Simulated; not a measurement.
Reactions of CH$_{3}$BBrFO, SMILES `COB(F)Br`.

Computed with an electronic-structure code on PBE0-D4/def2-TZVP structures; ΔE is electronic, products minus reactants. CBS: MP2 limit from def2 TZ/QZ plus the TZ coupled-cluster correction, frozen cores. This one scheme is used for every species. DFT in def2-TZVPP. Open shells (•) are unrestricted, without spin–orbit coupling. For Br outer-core shells are correlated without core-valence functions, which leaves a few kJ/mol of doubt a bond. Scalar relativity is left out up to krypton. Each species was taken in one conformer, which may not be the lowest.

```csv
reaction,ωB97M-V (kJ/mol),CCSD(T)/CBS(def2) (kJ/mol)
`COB(F)Br` → `F[B]Br`• + `C[O]`•,596,602
`COB(F)Br` + H–F → `COB(F)F` + HBr,-71,-63
`COB(F)Br` + H₂O → `COB(O)Br` + H–F,11,9
`COB(F)Br` + H₂ → `COBBr` + H–F,119,110
`COB(F)Br` → `[CH2]` (triplet) + `OB(F)Br`,387,383
`COB(F)Br` + H₂S → `COB(S)Br` + H–F,78,67
`COB(F)Br` + HBr → `FB(Br)Br` + CH₃OH,77,73
`COB(F)Br` + silanol → `COB(F)O[SiH3]` + HBr,-58,-56
`COB(F)Br` + H₂O → `OB(F)Br` + CH₃OH,4,8
`COB(F)Br` + NH₃ → `COB(N)Br` + H–F,29,24
```

Largest T1 diagnostic: 0.019, for `C[O]`•.

Wall times of runs on species here (2 to 12 atoms): PBE0-D4/def2-TZVPP single point (20 runs), 0.05 to 4.9 s each; PBE0-D4/def2-TZVP vibrational analysis (19 runs), 0.15 s to 3.4 min each. They ran on 2 to 4 threads of various AMD EPYC, Arm Neoverse and Intel Xeon processors (where recorded). Some hosts were shared with other jobs. The program was a development build.
